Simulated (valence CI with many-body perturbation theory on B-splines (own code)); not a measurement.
**Rf41+: one-electron terms**

Calculated by relativistic CI+MBPT: three valence electrons over a frozen Dirac-Fock core [Kr] 4d10 4f14, a basis of 11 s, 11 p, 10 d, 8 f, 5 g, 2 h functions for each j, with the one-electron correlation potential Σ1 (screened to all orders), the two-electron term Σ2, the three-electron term Σ3, Breit, model QED; selected single and double excitations, second order for the rest, scaled by the run's own slope (own B-spline code, finite nucleus).

No measured spectrum was set against this ion. As an estimate, large intervals hold to a few tenths of a per cent, small ones and those within an open d or f shell to about a per cent. The list stops below the first excitations out of the core. The start configuration was taken from a lighter ion of the sequence.

These are the spectroscopic orbitals of the CI (the correlating ones are not listed), shaped by the core and the other valence electrons. h is the expectation value of the core's Dirac-Fock operator, without the valence repulsion; Σ1 is computed up to l = 3 at one energy for each symmetry, that of its lowest orbital but kept below the first core excitation, so for empty shells it is not the orbital's own correlation shift; Breit and QED include the response of the core.

```tsv
Orbital	h (hartree)	Σ1 (cm⁻¹)	Breit (cm⁻¹)	QED (cm⁻¹)	⟨r⟩ (bohr)
5s1/2	-69.55	-27461	17214	13132	0.4876
6s1/2	-42.84	-9643	7934	6136	0.7902
7s1/2	-29.146	-4704	4266	3372	1.164
8s1/2	-21.131	-2709	2601	2064	1.607
9s1/2	-16.027	-1718	1705	1356	2.122
10s1/2	-12.574	-1163	1178	939	2.708
5p1/2	-66.046	-27882	26150	2309	0.4933
6p1/2	-41.054	-9845	12126	1081	0.8060
7p1/2	-28.118	-4896	6573	606	1.187
8p1/2	-20.486	-2847	4051	375	1.638
9p1/2	-15.596	-1818	2675	248	2.161
10p1/2	-12.272	-1237	1860	173	2.756
5p3/2	-59.788	-20406	11601	2547	0.5479
6p3/2	-38.002	-7947	5642	1249	0.8727
7p3/2	-26.38	-4120	3745	716	1.267
8p3/2	-19.401	-2454	2345	449	1.732
9p3/2	-14.872	-1591	1566	300	2.268
10p3/2	-11.765	-1095	1098	211	2.876
5d3/2	-54.434	-18564	9478	-449	0.5605
6d3/2	-35.211	-7727	4788	-219	0.9004
7d3/2	-24.741	-4145	2789	-125	1.310
8d3/2	-18.357	-2521	1772	-78.5	1.790
9d3/2	-14.166	-1658	1197	-52.6	2.341
5d5/2	-53.306	-17046	6264	50.0	0.5739
6d5/2	-34.635	-7206	3144	31.9	0.9165
7d5/2	-24.404	-3887	1876	20.8	1.329
8d5/2	-18.141	-2372	1190	14.0	1.812
9d5/2	-14.021	-1564	802	9.9	2.366
5f5/2	-46.802	-15267	3260	-503	0.5863
6f5/2	-31.292	-6788	1774	-266	0.9486
7f5/2	-22.443	-3749	1062	-158	1.380
8f5/2	-16.889	-2321	689	-102	1.883
5f7/2	-46.492	-14617	1621	-287	0.5913
6f7/2	-31.126	-6478	834	-150	0.9546
7f7/2	-22.342	-3570	494	-89.2	1.387
8f7/2	-16.823	-2209	315	-57.3	1.891
5g7/2	-40.432		810	-125	0.5865
6g7/2	-28.121		439	-91.0	0.9665
7g7/2	-20.593		248	-61.0	1.417
5g9/2	-40.387		22.4	-66.3	0.5880
6g9/2	-28.083		-27.6	-52.1	0.9687
7g9/2	-20.565		-29.6	-35.4	1.420
6h9/2	-26.971				0.9144
6h11/2	-26.957				0.9152
```

Among the shells of the start configuration 5s2 5p1, Σ1 is largest in size for 5p1/2, where it is 0.19 % of h.

Lowest root of each symmetry, sizes in configuration state functions:

```csv
J,Parity,Roots,Reference,Variational,Second order,Change by selected CI (cm⁻¹),Change by second order (cm⁻¹)
1/2,even,3,75,4095,10068,-2496,-1
3/2,even,4,123,7169,15923,-1392,-1
5/2,even,2,137,6526,21698,-1857,-4
1/2,odd,2,70,3594,9485,-2574,-1
3/2,odd,2,118,5015,14299,-2310,-2
```

Cost: the run behind this needed 78 s of wall time on one thread of Arm Neoverse V2. The host was shared, so the time is rough.
